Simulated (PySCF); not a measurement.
Excitations are Tamm–Dancoff values on a coarser integration grid. The basis has no diffuse functions, so Rydberg states are missing or too high.

Z-matrix (Å, degrees):
```
C
C 1 1.3541
H 2 1.0971 1 118.93
H 1 1.0971 2 118.93 3 -179.97
C 1 1.4504 4 116.77 2 -180.00
C 5 1.3450 1 124.42 4 0.01
H 6 1.0925 5 121.77 1 -179.97
H 6 1.0947 7 117.02 5 -179.89
H 5 1.0968 6 119.32 7 0.09
C 2 1.4504 3 116.77 1 180.00
C 10 1.3450 2 124.43 3 0.01
H 11 1.0925 10 121.77 2 179.90
H 11 1.0947 12 117.02 10 179.84
H 10 1.0968 11 119.32 12 -0.08
```
Charge 0, spin multiplicity 1.

Question: Give the dipole moment, S1 excitation (TDA), T1 excitation (TDA), total energy, HOMO–LUMO gap, brightest of the four lowest singlets (TDA), S1–T1 gap (TDA) and LUMO at the level CAM-B3LYP-D3(BJ)/def2-SVP // B3LYP-D3(BJ)/def2-SVP (PySCF).

Answer: 
| Property | Value |
|---|---|
| dipole moment | 0.00 D |
| S1 excitation (TDA) | 5.45 eV |
| T1 excitation (TDA) | 2.49 eV |
| total energy | -6342.61 eV |
| HOMO–LUMO gap | 7.04 eV |
| brightest of the four lowest singlets (TDA) | 5.45 eV |
| S1–T1 gap (TDA) | 2.95 eV |
| LUMO | -0.25 eV |
